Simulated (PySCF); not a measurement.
## Spinor energies of Bk⁶²⁺ (berkelium, charge +62)

Start: [Ar] 3d10 4s2 4p5; 4p1/2 filled at m_j = -1/2, +1/2; 4p3/2 filled at m_j = -1/2, +1/2, +3/2. Calculated with PySCF 2.14 in an even-tempered Gaussian basis (16 s from 11 bohr⁻², ratio 2.8; 14 p from 15 bohr⁻², ratio 2.8; 8 d from 26 bohr⁻², ratio 2.8; 4 f from 64 bohr⁻², ratio 3): generalised Hartree-Fock with the X2C-1e Hamiltonian and a Gaussian nucleus; one run each with spin-orbit coupling (SO) switched off, then screened by Boettger's factors.

```tsv
spinor shell	electrons	ε, spin-free (eV)	ε, screened SO (eV)	weight of nominal j (screened SO)	rms radius, screened SO (bohr)
1s1/2	2	-136223.8	-136107.3	1.000	0.0140
2s1/2	2	-29220.7	-29181.3	1.000	0.0569
2p1/2	2	-24577.1	-28307.8	1.000	0.0474
2p3/2	4	-24577.1	-23300.9	1.000	0.0576
3s1/2	2	-10211.6	-10196.7	1.000	0.144
3p1/2	2	-8906.6	-9812.7	1.000	0.136
3p3/2	4	-8906.6	-8582.4	1.000	0.155
3d3/2	4	-7870.6	-8010.1	1.000	0.133
3d5/2	6	-7870.6	-7765.8	1.000	0.138
4s1/2	2	-4846.3	-4841.3	1.000	0.301
4p1/2	2	-4384.2	-4682.0	1.000	0.291
4p3/2	3	-4384.2	-4275.5	1.000	0.314
```

```json
{"quantity": "E (hartree)", "spin-free": "-28799.48210", "screened SO": "-28927.05552"}
{"quantity": "M_J", "spin-free": "3/2", "screened SO": "3/2"}
{"quantity": "⟨J²⟩", "spin-free": "3.750", "screened SO": "3.750"}
{"quantity": "⟨L²⟩", "spin-free": "2.000", "screened SO": "2.234"}
{"quantity": "⟨S²⟩", "spin-free": "0.750", "screened SO": "0.984"}
```

Each row is a mean over spinors that exchange with the open shell spreads, by up to 18.066 eV (4s1/2).

Breit and QED terms are absent; they matter most for the inner s and p1/2 levels.

Densities and radii are taken from the X2C orbitals without a picture-change correction, which distorts them close to the nucleus.

Without spin-orbit coupling the j labels of p, d and f shells carry no meaning; the spin-free column gives the mean over the occupied spinors of each nl shell.
